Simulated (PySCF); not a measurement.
**Spectroscopy problems**

Calculated, not measured (PySCF): GIAO PBE0/pcSseg-1 shieldings, geometry from GFN2-xTB. Equivalent nuclei averaged, non-relativistic, gas phase, one conformer.

Chemical shifts δ = σref − σ; 1H (σ = 31.72 ppm), 13C (σ = 186.93 ppm) vs TMS, all at this level. Splittings of carbon signals by F and P are missing where no couplings were computed. Where no couplings were computed, multiplicities follow the n + 1 count of equivalent neighbours, and m marks all less simple cases (inequivalent or close neighbours, rings, F or P nearby). Acid and N–H amide carbonyl carbons lie up to 10 ppm further downfield in solution (hydrogen bonding). Shifts are as computed. Against solution values, carbons near 30 ppm lie about +3 ppm off and those near 130 ppm about +5 ppm; carbons on Cl a further +6 ppm. Of 1211 compounds with measured shifts, 218 miss one by over three times the rms of a fit or turn the order of signals round; such compounds aren't used in these exercises. Carbons bonded to Cl come out too deshielded. OH and NH positions are gas-phase values without hydrogen bonding to other molecules.

Task: C₄H₆ClNO. 1H NMR (300 MHz, computed): δ 6.78 (br, 1H), 6.48 (m, 1H), 6.33 (m, 1H), 3.23 (d, 3H). 13C{1H} NMR (computed): δ 163.9 (C), 136.2 (CH), 133.1 (CH), 25.4 (CH3). Give a structure.

Result: `CNC(=O)/C=C\Cl`. Rings plus π bonds: 2 (no ring in the answer). 4 carbon signals for 4 carbons: no two carbons are equivalent. Carbon types of the structure: 1 × C, 2 × CH, 1 × CH3, leaving 1 H on heteroatoms. δC 163.9: amide carbonyl carbon; it is a carbonyl in resonance with an O or N lone pair, the region of acids, esters and amides. δC 136.2: α carbon of a C=C–C=O unit; as expected for a trigonal carbon in a double bond. δC 133.1: β carbon of a C=C–C=O unit; conjugation with the carbonyl draws π density from the β position. δH 6.78: hydrogen on an amide-type nitrogen; exchangeable; this is the value without hydrogen bonding to other molecules.

The data come from this structure; uniqueness wasn't tested.

Task: C₇H₁₇P. 1H NMR (400 MHz, computed): δ 1.38 (m, 2H), 1.33 (m, 4H), 1.21 (m, 2H), 1.16 (m, 6H), 1.11 (t, 3H). 13C{1H} NMR (computed): δ 37.4 (CH2), 28.1 (CH2), 23.9 (CH2), 19.3 (CH3), 12.4 (CH3). Give a structure.

Result: SMILES CCCP(CC)CC. 5 carbon signals for 7 carbons: some carbons are equivalent by symmetry or fast rotation. Carbon types of the structure: 4 × CH2, 3 × CH3, which accounts for all hydrogens. δC 37.4, 28.1: sp3 CH2 bonded to P. δC 23.9: sp3 CH2; aliphatic region, no heteroatom directly attached. δC 19.3, 12.4: methyl carbon; saturated and bonded to C and H only. δH 1.38: hydrogen on an sp3 CH2.

The shifts were computed for this structure.

Task: C₆H₁₁F₂NO. 1H NMR (300 MHz, computed): δ 3.24 (s, 3H), 2.50 (s, 3H), 2.04 (m, 2H), 1.20 (t, 3H). 13C{1H} NMR (computed): δ 154.1, 130.6, 35.2, 35.1, 24.5, 8.7. What is it?

Result: SMILES N(=C(/OC(CC)(F)F)C)/C. The formula gives 1 degree of unsaturation (no ring in the answer). 6 carbon signals for 6 carbons: no two carbons are equivalent. Carbon types of the structure: 2 × C, 1 × CH2, 3 × CH3, which accounts for all hydrogens. δC 154.1: C=N carbon. δC 130.6: fully substituted sp3 carbon bonded to 2 F and O; 3 electronegative neighbours deshield it. δC 35.2: methyl carbon bonded to N; deshielded by the electronegative neighbour. δH 3.24: hydrogen on a methyl carbon bonded to N; its carbon carries N, hence the downfield position.

This is the structure that produced the data.

Time and hardware: 3 timed runs behind this (PBE0/pcSseg-1 NMR shielding; inputs of 13 to 25 atoms) took 30 s to 2 min of wall time each, on one thread of Intel Xeon Platinum 8259CL (where recorded). Some hosts were shared, so the times are rough.
